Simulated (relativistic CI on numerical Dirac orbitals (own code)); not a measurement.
**The 5f ions of charge 2+**

Method of calculation: Dirac-Coulomb-Breit CI, separate exchange-only KLI orbitals for each configuration, model QED, unscaled Slater integrals (own radial code, finite nucleus).

Each species is treated in one configuration, given outside its closed core, with all valence electrons in the open shell. Radial values are for the open shell of highest l, unscaled and averaged over j; ζ includes the Breit term. Labels give the leading LS character, summed over repeated terms.

| Ion | Configuration | Its lowest level | LS weight (%) | F² (cm⁻¹) | F⁴ (cm⁻¹) | g_J | g√(J(J+1)) | ζ (cm⁻¹) |
| --- | --- | --- | --- | --- | --- | --- | --- | --- |
| Ac²⁺ | 5f | ²F°5/2 | 100 |  |  | 0.856 | 2.53 | 572 |
| Th²⁺ | 5f² | ³H4 | 94 | 52560 | 33300 | 0.812 | 3.63 | 866.3 |
| Pa²⁺ | 5f³ | ⁴I°9/2 | 92 | 57780 | 36810 | 0.742 | 3.69 | 1150 |
| U²⁺ | 5f⁴ | ⁵I4 | 92 | 62310 | 39860 | 0.617 | 2.76 | 1436 |
| Np²⁺ | 5f⁵ | ⁶H°5/2 | 85 | 66380 | 42600 | 0.335 | 0.99 | 1728 |
| Pu²⁺ | 5f⁶ | ⁷F0 | 69 | 70110 | 45110 |  | 0.00 | 2031 |
| Am²⁺ | 5f⁷ | ⁸S°7/2 | 89 | 73590 | 47460 | 1.967 | 7.81 | 2346 |
| Cm²⁺ | 5f⁸ | ⁷F6 | 83 | 76870 | 49670 | 1.469 | 9.52 | 2676 |
| Bk²⁺ | 5f⁹ | ⁶H°15/2 | 79 | 80000 | 51770 | 1.300 | 10.38 | 3020 |
| Cf²⁺ | 5f¹⁰ | ⁵I8 | 81 | 83000 | 53780 | 1.224 | 10.39 | 3382 |
| Es²⁺ | 5f¹¹ | ⁴I°15/2 | 92 | 85880 | 55720 | 1.189 | 9.49 | 3760 |
| Fm²⁺ | 5f¹² | ³H6 | 98 | 88670 | 57590 | 1.162 | 7.53 | 4157 |
| Md²⁺ | 5f¹³ | ²F°7/2 | 100 |  |  | 1.142 | 4.53 | 4573 |

NIST ASD lists another ground level for Ac²⁺ (2S1/2), Th²⁺ (3H°4), Pa²⁺ (4I11/2).

At low charge ζ of a weakly bound d or f electron comes out too small.

Timing: 13 timed runs behind this took 0.2 to 0.3 s of wall time each (median 0.24 s), on one thread (processor not recorded).
